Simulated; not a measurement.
Task: All-electron atom: U2+ in [Hg] 5f4 6p5 7s1 (not the ground configuration). All-electron calculation, Dirac Kohn-Sham, PBE, spin-unpolarised, spherical densities, point nucleus; open shells fill j = l - 1/2 first. Program: a radial shooting solver on a logarithmic mesh with Libxc functionals. Some entries of the table are withheld. Estimate them.

| orbital | occ. | eigenvalue (Ry) | r(max) (bohr) | <r> (bohr) |
|---|---|---|---|---|
| 1s1/2 | 2 | -8514.666 | 0.008110 | 0.01364 |
| 2s1/2 | 2 | -1590.828 | 0.04851 | 0.05648 |
| 2p1/2 | 2 | -1533.569 | 0.03464 | 0.04576 |
| 2p3/2 | 4 | -1252.073 | 0.04357 | 0.05599 |
| 3s1/2 | 2 | -402.1760 | 0.1369 | 0.1471 |
| 3p1/2 | 2 | -376.2495 | 0.1268 | 0.1382 |
| 3p3/2 | 4 | -311.3859 | 0.1446 | 0.1566 |
| 3d3/2 | 4 | (1) | 0.1112 | 0.1351 |
| 3d5/2 | 6 | (2) | 0.1159 | 0.1405 |
| 4s1/2 | 2 | -103.1153 | 0.3049 | 0.3199 |
| 4p1/2 | 2 | -91.45204 | (3) | 0.3183 |
| 4p3/2 | 4 | -74.54433 | (4) | 0.3548 |
| 4d3/2 | 4 | -56.02567 | 0.3232 | (5) |
| 4d5/2 | 6 | -52.91823 | 0.3331 | (6) |
| 4f5/2 | 6 | -28.58524 | (7) | 0.3521 |
| 4f7/2 | 8 | -27.77596 | (8) | 0.3575 |
| 5s1/2 | 2 | -23.56975 | 0.6342 | 0.6680 |
| 5p1/2 | 2 | -19.05541 | 0.6530 | 0.6955 |
| 5p3/2 | 4 | -15.06960 | 0.7250 | 0.7752 |
| 5d3/2 | 4 | -8.49166 | 0.7849 | 0.8709 |
| 5d5/2 | 6 | -7.90418 | 0.8087 | 0.8995 |
| 6s1/2 | 2 | -4.49141 | 1.357 | 1.480 |
| 6p1/2 | 2 | -3.20006 | 1.484 | 1.654 |
| 6p3/2 | 3 | -2.55279 | 1.677 | 1.881 |
| 5f5/2 | 4 | -1.23509 | 1.065 | (9) |
| 5f7/2 | 0 | -1.17580 | 1.088 | (10) |
| 7s1/2 | 1 | -1.14531 | 3.200 | 3.506 |

Result: 
(1) 3d3/2 eigenvalue (Ry): -270.5219
(2) 3d5/2 eigenvalue (Ry): -257.3705
(3) 4p1/2 r(max) (bohr): 0.3009
(4) 4p3/2 r(max) (bohr): 0.3354
(5) 4d3/2 <r> (bohr): 0.3517
(6) 4d5/2 <r> (bohr): 0.3626
(7) 4f5/2 r(max) (bohr): 0.2835
(8) 4f7/2 r(max) (bohr): 0.2878
(9) 5f5/2 <r> (bohr): 1.469
(10) 5f7/2 <r> (bohr): 1.512

Run time: the run behind this took 0.24 s of wall time on one thread of Arm Neoverse V1. The host was shared with other jobs.
